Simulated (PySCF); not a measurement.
B3LYP has the VWN-RPA correlation part, as in Gaussian. 

Computed with B3LYP-D3(BJ)/def2-TZVP (PySCF).

```python
import json, numpy as np
from pyscf import gto, dft
from fastk import lowrank_exchange
atoms = """
C     -1.072479    -0.182393     0.503903
C     -0.136093     0.270634    -0.330627
N      1.238040     0.167809    -0.167019
H     -0.822890    -0.743261     1.396701
H     -2.115824     0.018049     0.314591
H     -0.423109     0.832202    -1.213434
H      1.781941     0.148414    -1.014227
H      1.550411    -0.511454     0.510111
"""
def scf(charge, spin, dm0=None):
    mol = gto.M(atom=atoms, basis='def2-tzvp', ecp={}, charge=charge, spin=spin, verbose=4, max_memory=1680)
    mf = dft.KS(mol, xc='b3lyp').density_fit(auxbasis="def2-universal-jkfit")
    mf.disp = 'd3bj'
    mf.grids.level = 3
    mf.conv_tol = 1e-8
    mf.max_cycle = 60
    mf.kernel(dm0)
    if not mf.converged:
        mf = mf.newton().run(mf.mo_coeff, mf.mo_occ).undo_soscf()
    return mf
mf = scf(0, 0)
lowrank_exchange(mf)  # same exchange matrices as the stock routine, built faster for response steps
e, occ = np.ravel(mf.mo_energy), np.ravel(mf.mo_occ)
ev = 27.211386245988
occupied, empty = np.sort(e[occ > 0]) * ev, np.sort(e[occ == 0]) * ev
print("highest occupied levels (eV):", np.round(occupied[-6:], 3))
print("lowest empty levels (eV):", np.round(empty[:6], 3))
res = dict(converged=bool(mf.converged), energy=mf.e_tot, dispersion=float(mf.get_dispersion()) if mf.do_disp() else 0.0, nlc=bool(mf.do_nlc()), nao=mf.mol.nao, cycles=mf.cycles,
           occupied=occupied[-8:].tolist(), empty=empty[:8].tolist(), dipole=mf.dip_moment().tolist(), s2=float(mf.spin_square()[0]),
           mulliken=mf.mulliken_pop(verbose=3)[1].tolist(), meta_lowdin=mf.mulliken_meta(verbose=3)[1].tolist())
mf.grids = dft.gen_grid.Grids(mf.mol).set(level=1).build()  # coarser grid for the response steps
res["stable_to_uks"] = bool(mf.stability(internal=False, external=True, return_status=True)[3])
json.dump(res, open("result.json", "w"))
```

Output (fastk is a local helper that only speeds up exchange builds; the second block of atomic charges is the meta-Löwdin one):

```
nuclear repulsion = 71.6643790123732
number of shells = 53
number of NR pGTOs = 178
number of NR cGTOs = 123
basis = def2-tzvp
ecp = {}

******** <class 'pyscf.df.df_jk.DFRKS'> ********
method = DFRKS
initial guess = minao
damping factor = 0
level_shift factor = 0
DIIS = <class 'pyscf.scf.diis.CDIIS'>
diis_start_cycle = 1
diis_space = 8
diis_damp = 0
SCF conv_tol = 1e-08
SCF conv_tol_grad = None
SCF max_cycles = 60
direct_scf = False
XC library pyscf.dft.libxc version 7.1.2
    S. Lehtola, C. Steigemann, M. J. T. Oliveira, and M. A. L. Marques,  SoftwareX 7, 1–5 (2018)
XC functionals = b3lyp
    P. J. Stephens, F. J. Devlin, C. F. Chabalowski, and M. J. Frisch,  J. Phys. Chem. 98, 11623 (1994)
radial grids:
    Treutler-Ahlrichs [JCP 102, 346 (1995); DOI:10.1063/1.469408] (M4) radial grids

becke partition: Becke, JCP 88, 2547 (1988); DOI:10.1063/1.454033
grids dens level: 3
symmetrized grids: False
small_rho_cutoff = 0
Initial guess from minao.
tot grids = 91184
******** <class 'pyscf.df.df.DF'> ********
auxbasis = def2-universal-jkfit
Calc dispersion correction with DFTD3.
Parameters: xc=b3lyp, version=d3bj, atm=False
init E= -134.20922314261
  HOMO = -0.263089547759758  LUMO = -0.0498647609675622  gap/eV = 5.80214
cycle= 1 E= -133.967483029705  delta_E= 0.242  |g|= 0.43  |ddm|= 1.94
  HOMO = -0.138208496539605  LUMO = 0.0358018102840099  gap/eV = 4.73506
cycle= 2 E= -133.943717901352  delta_E= 0.0238  |g|= 0.53  |ddm|= 0.738
  HOMO = -0.212025707432712  LUMO = 0.0262810620844121  gap/eV = 6.48466
cycle= 3 E= -134.013978788783  delta_E= -0.0703  |g|= 0.0537  |ddm|= 0.418
  HOMO = -0.214702242367959  LUMO = 0.0239625524828573  gap/eV = 6.49440
cycle= 4 E= -134.014333872902  delta_E= -0.000355  |g|= 0.0392  |ddm|= 0.0614
  HOMO = -0.213156649753945  LUMO = 0.0257049329472395  gap/eV = 6.49975
cycle= 5 E= -134.01470792975  delta_E= -0.000374  |g|= 0.00694  |ddm|= 0.0273
  HOMO = -0.213162581732707  LUMO = 0.0257675273299729  gap/eV = 6.50162
cycle= 6 E= -134.014717560875  delta_E= -9.63e-06  |g|= 0.00242  |ddm|= 0.00528
  HOMO = -0.213255532963469  LUMO = 0.0256830250657836  gap/eV = 6.50185
cycle= 7 E= -134.014718787521  delta_E= -1.23e-06  |g|= 0.000282  |ddm|= 0.00154
  HOMO = -0.213251664031876  LUMO = 0.0256892202631351  gap/eV = 6.50191
cycle= 8 E= -134.014718806862  delta_E= -1.93e-08  |g|= 6.1e-05  |ddm|= 0.000333
  HOMO = -0.213252365479651  LUMO = 0.0256895862771162  gap/eV = 6.50194
cycle= 9 E= -134.014718807775  delta_E= -9.13e-10  |g|= 1.03e-05  |ddm|= 6.56e-05
  HOMO = -0.213252199182531  LUMO = 0.0256900684226755  gap/eV = 6.50195
Extra cycle  E= -134.014718807727  delta_E= 4.77e-11  |g|= 1.75e-05  |ddm|= 2.07e-05
converged SCF energy = -134.014718807727
highest occupied levels (eV): [-14.316 -12.797 -11.239 -10.031  -9.396  -5.803]
lowest empty levels (eV): [0.699 0.923 1.739 2.356 3.258 3.561]
Calc dispersion correction with DFTD3.
Parameters: xc=b3lyp, version=d3bj, atm=False
Dipole moment(X, Y, Z, Debye):  1.24006, -0.64635, -0.83606
 ** Mulliken atomic charges  **
charge of    0C =     -0.35425
charge of    1C =      0.04548
charge of    2N =     -0.43691
charge of    3H =      0.09511
charge of    4H =      0.10618
charge of    5H =      0.10512
charge of    6H =      0.22184
charge of    7H =      0.21743
 ** Mulliken atomic charges  **
charge of    0C =     -0.36853
charge of    1C =      0.00598
charge of    2N =     -0.44483
charge of    3H =      0.10629
charge of    4H =      0.12082
charge of    5H =      0.11390
charge of    6H =      0.23518
charge of    7H =      0.23118
tot grids = 27840
rhf_real2complex: lowest eigs of H = [0.18926585 0.20132289 0.23339658]
<class 'pyscf.df.df_jk.DFRKS'> wavefunction is stable in the real -> complex stability analysis
rhf_external: lowest eigs of H = [0.10297599 0.18809012 0.22411304]
<class 'pyscf.df.df_jk.DFRKS'> wavefunction is stable in the RHF/RKS -> UHF/UKS stability analysis
```

Cost: about 15 core-seconds (a rough figure).
